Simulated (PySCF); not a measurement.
Someone meant to run PySCF with M06/def2-SVP on Cl2Pb, charge -1, doublet, geometry from GFN2-xTB (such geometries of metal compounds can be far from the true shape) (a state made from the parent by changing its charge; the spin is typed, not shown lowest) (core potentials on Pb) (in this run its highest filled SCF level lies above zero, so its values depend strongly on the basis, on diffuse functions most of all).

The PySCF input:
```python
from pyscf import gto, scf, dft

mol = gto.Mole()
mol.atom = '''
    Pb    0.007043   -0.010256    0.425939
    Cl    1.479003    1.683376   -1.012065
    Cl   -1.512976   -1.633907   -1.042464
'''
mol.basis = 'def2-svp'
mol.ecp = {'Pb': 'def2-svp'}
mol.charge = -1
mol.spin = 1
mol.verbose = 4
mol.build()

mf = dft.UKS(mol)
mf.functional = 'm06'
mf.kernel()
```

It wrote (shortened):

```
PySCF version 2.14.0

[INPUT] verbose = 4
[INPUT] num. atoms = 3
[INPUT] num. electrons = 57
[INPUT] charge = -1
[INPUT] spin (= nelec alpha-beta = 2S) = 1
[INPUT] symmetry False subgroup None
[INPUT] Mole.unit = angstrom
[INPUT] Symbol           X                Y                Z      unit          X                Y                Z       unit  Magmom
[INPUT]  1 Pb     0.007043000000  -0.010256000000   0.425939000000 AA    0.013309341095  -0.019381031134   0.804908055771 Bohr   0.0
[INPUT]  2 Cl     1.479003000000   1.683376000000  -1.012065000000 AA    2.794910607410   3.181119604666  -1.912525670258 Bohr   0.0
[INPUT]  3 Cl    -1.512976000000  -1.633907000000  -1.042464000000 AA   -2.859110273040  -3.087636743010  -1.969971454719 Bohr   0.0

nuclear repulsion = 182.753188348291
number of shells = 26
number of NR pGTOs = 133
number of NR cGTOs = 62
basis = def2-svp
ecp = {'Pb': 'def2-svp'}

******** <class 'pyscf.dft.uks.UKS'> ********
method = UKS
initial guess = minao
damping factor = 0
level_shift factor = 0
DIIS = <class 'pyscf.scf.diis.CDIIS'>
diis_start_cycle = 1
diis_space = 8
diis_damp = 0
SCF conv_tol = 1e-09
SCF conv_tol_grad = None
SCF max_cycles = 50
direct_scf = True
direct_scf_tol = 1e-13
number electrons alpha = 29  beta = 28
XC library pyscf.dft.libxc version 7.1.2
    S. Lehtola, C. Steigemann, M. J. T. Oliveira, and M. A. L. Marques,  SoftwareX 7, 1–5 (2018)
XC functionals = LDA,VWN
    P. A. M. Dirac,  Math. Proc. Cambridge Philos. Soc. 26, 376 (1930)
    F. Bloch,  Z. Phys. 57, 545 (1929)
    S. H. Vosko, L. Wilk, and M. Nusair,  Can. J. Phys. 58, 1200 (1980)
radial grids:
    Treutler-Ahlrichs [JCP 102, 346 (1995); DOI:10.1063/1.469408] (M4) radial grids

becke partition: Becke, JCP 88, 2547 (1988); DOI:10.1063/1.454033
pruning grids: <function nwchem_prune>
grids dens level: 3
symmetrized grids: False
atomic radii adjust function: <function treutler_atomic_radii_adjust>
small_rho_cutoff = 0
<class 'pyscf.dft.uks.UKS'> does not have attributes  functional
Set gradient conv threshold to 3.16228e-05
tot grids = 60992
init E= -1086.08392968465

cycle= 1 E= -1107.18796705952  delta_E= -21.1  |g|= 1.91  |ddm|= 9.65
cycle= 2 E= -1082.4340303777  delta_E= 24.8  |g|=  6.7  |ddm|= 12.5
cycle= 3 E= -1109.24153846953  delta_E= -26.8  |g|= 0.961  |ddm|= 11.2
cycle= 4 E= -1109.83772211159  delta_E= -0.596  |g|= 0.369  |ddm|=  1.8
cycle= 5 E= -1109.89587915565  delta_E= -0.0582  |g|= 0.131  |ddm|= 0.769
cycle= 6 E= -1109.90755949552  delta_E= -0.0117  |g|= 0.04  |ddm|= 0.262
cycle= 7 E= -1109.9087410729  delta_E= -0.00118  |g|= 0.00536  |ddm|= 0.059
cycle= 8 E= -1109.90876694091  delta_E= -2.59e-05  |g|= 0.000614  |ddm|= 0.00988
cycle= 9 E= -1109.9087671876  delta_E= -2.47e-07  |g|= 0.000261  |ddm|= 0.00135
cycle= 10 E= -1109.90876722938  delta_E= -4.18e-08  |g|= 7.76e-05  |ddm|= 0.000422
cycle= 11 E= -1109.9087672331  delta_E= -3.73e-09  |g|= 3.51e-05  |ddm|= 0.00017
cycle= 12 E= -1109.90876723408  delta_E= -9.75e-10  |g|= 3.52e-06  |ddm|= 6.04e-05
Extra cycle  E= -1109.90876723407  delta_E= 6.37e-12  |g|= 5.08e-06  |ddm|= 1.14e-05
converged SCF energy = -1109.90876723407  <S^2> = 0.75116316  2S+1 = 2.0011628
```

Q: Find the mistake and give the fix.

A: The functional was set on a name that is no attribute, so the default LDA ran. The run ends without an error, but with the wrong result: -1109.90877 Eh against -1113.14161 Eh for the correct input (3.23 Eh). Signs: functional in use LDA,VWN in place of m06. Mend: mf.xc.
```diff
 mf = dft.UKS(mol)
-mf.functional = 'm06'
+mf.xc = 'm06'
 mf.kernel()
```
